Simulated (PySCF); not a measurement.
BrSi, SMILES [Si]Br (connectivity only; charge and spin as stated), charge +1, multiplicity 1. Heavy atoms are numbered as in [Si:1][Br:2].

The structure is a stationary point at B3LYP-D3(BJ)/def2-TZVP. The multiplicity is an assumed one; other spin states were not compared.

The numbers are results of ωB97X/def2-TZVPD (PySCF), not measurements.

Mulliken values depend strongly on the basis, most of all with diffuse functions as here. ESP charges are fitted to the potential on shells at 1.4 to 2.0 van der Waals radii. Atomic charges (e), one atom of each kind:

```csv
atom,ESP fit,IAO,Mulliken,meta-Löwdin
Si1,0.74,(withheld),0.82,0.88
Br2,0.26,(withheld),0.18,0.12
```

Complete the blanks. (An estimate is asked for; the answer gives what the named calculation found.)


- Si1, IAO: 0.91
- Br2, IAO: 0.09
